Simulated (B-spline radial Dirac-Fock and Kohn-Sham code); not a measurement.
**Binding energies of No⁸⁰⁺**

System: No⁸⁰⁺, configuration [Ar] 3d4; nuclear rms radius 5.8989 fm (A = 259).

These are calculated numbers from a radial B-spline solver; the model is Dirac-Fock (average of configuration) total-energy differences with a finite nucleus, the Breit interaction including its frequency dependence, and self-energy and vacuum-polarisation corrections. The model has no electron correlation. Energies are counted from the vacuum level.

All terms are in eV, carry their sign (relaxation lowers the binding energy) and add up to the binding energy; ⟨r⟩ is the mean radius of the orbital in the initial state.

```tsv
subshell	−ε (Koopmans)	relaxation	Breit	QED	binding energy	⟨r⟩ (bohr)
K	157279.9	-53.26	-692.00	-372.90	156161.7	0.012
L1	36155.4	-14.85	-91.46	-67.29	35981.8	0.048
L2	35243.4	-19.64	-149.42	-9.62	35064.7	0.038
L3	28676.2	-13.74	-70.82	-10.09	28581.6	0.049
M1	13790.9	-2.12	-22.13	-17.20	13749.5	0.121
M2	13406.0	-2.78	-35.79	-3.24	13364.2	0.112
M3	11691.9	-1.83	-16.77	-3.40	11669.9	0.130
M4,5	11021.6	-2.48	-11.29	0.17	11008.0	0.116
```

For the deepest level, K (1s), the Breit terms make up -0.443 % of the binding energy, QED -0.239 % and orbital relaxation -0.034 %.

Going to the tabulated ground configuration of the next ion removes an electron from M4,5 (3d), computed at 11008.0 eV. NIST lists 11200 ± 150 eV as the ionisation energy of this species (theoretical), +192.00 eV from the computed value. Where a p, d or f shell is open in either ion the computed value averages over both j values and all terms, while the table refers to the lowest levels; that difference holds spin-orbit splitting (largest in heavy or highly charged ions), term energies where several electrons share open shells, and correlation, and it can reach 10 % or more.
